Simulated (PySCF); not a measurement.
F₆Nb (SMILES [F][Nb-]([F])([F])([F])([F])[F]), charge -1, singlet, geometry from GFN2-xTB (such geometries of metal compounds can be far from the true shape) (all electrons, no relativity); PySCF with MN15/3-21G.

Starting point, a job that works:

The PySCF input:
```python
from pyscf import gto, scf, dft

mol = gto.M(
    atom='''
Nb    0.000000    0.000000   -0.000000
F     1.115274   -0.477378   -1.407186
F    -1.115274    0.477378    1.407186
F    -1.171523    0.799872   -1.199849
F    -0.914110   -1.607549   -0.179134
F     0.914110    1.607549    0.179134
F     1.171523   -0.799872    1.199849
''',
    basis='3-21g',
    charge=-1,
    spin=0,
    verbose=4,
)

mf = dft.RKS(mol)
mf.xc = 'mn15'
mf.kernel()
```

It converges to -4333.22173 Eh.

Edit:
```diff
     basis='3-21g',
-    charge=-1,
+    charge=0,
     spin=0,
```

### Question
What happens when this is run?

### Answer
The charge was typed as 0. The program stops before any SCF cycle: `RuntimeError: Electron number 95 and spin 0 are not consistent`.

Edit:
```diff
 mf = dft.RKS(mol)
-mf.xc = 'mn15'
+mf.xc = 'mn51'
 mf.kernel()
```

### Question
What happens when this is run?

### Answer
The functional is misspelt as mn51. The program stops before any SCF cycle: `KeyError: "LibXCFunctional: name 'MN51' not found."`.

Edit:
```diff
     atom='''
-Nb    0.000000    0.000000   -0.000000
-F     1.115274   -0.477378   -1.407186
-F    -1.115274    0.477378    1.407186
-F    -1.171523    0.799872   -1.199849
-F    -0.914110   -1.607549   -0.179134
-F     0.914110    1.607549    0.179134
-F     1.171523   -0.799872    1.199849
+Nb    0.00000000    0.00000000   -0.00000000
+F     1.11527446   -0.47737769   -1.40718583
+F     1.11527446   -0.47737769   -1.40718583
+F    -1.11527446    0.47737769    1.40718583
+F    -1.17152260    0.79987238   -1.19984896
+F    -0.91410953   -1.60754884   -0.17913416
+F     0.91410953    1.60754884    0.17913416
+F     1.17152260   -0.79987238    1.19984896
 ''',
```

### Question
Predict the outcome of the edited job.

### Answer
The line of atom 2 was pasted twice. The program stops before any SCF cycle: `RuntimeError: Electron number 105 and spin 0 are not consistent`.

Edit:
```diff
     atom='''
-Nb    0.000000    0.000000   -0.000000
-F     1.115274   -0.477378   -1.407186
-F    -1.115274    0.477378    1.407186
-F    -1.171523    0.799872   -1.199849
-F    -0.914110   -1.607549   -0.179134
-F     0.914110    1.607549    0.179134
-F     1.171523   -0.799872    1.199849
+Nb    0.00000000    0.00000000   -0.00000000
+F     1.11527446   -0.47737769   -1.40718583
+F    -1.11527446    0.47737769    1.40718583
+F    -1.17152260    0.79987238   -1.19984896
+F    -0.91410953   -1.60754884   -0.17913416
+F     0.91410953    1.60754884    0.17913416
+F     0.52718517   -0.35994257    0.53993203
 ''',
```

### Question
What happens when this is run?

### Answer
Atom 7 was placed far too close to atom 1. The run ends without an error, but with the wrong result: -4328.04870 Eh against -4333.22173 Eh for the correct input (5.17 Eh). Signs: nuclear repulsion 1012.69 Eh in place of 860.96 Eh.
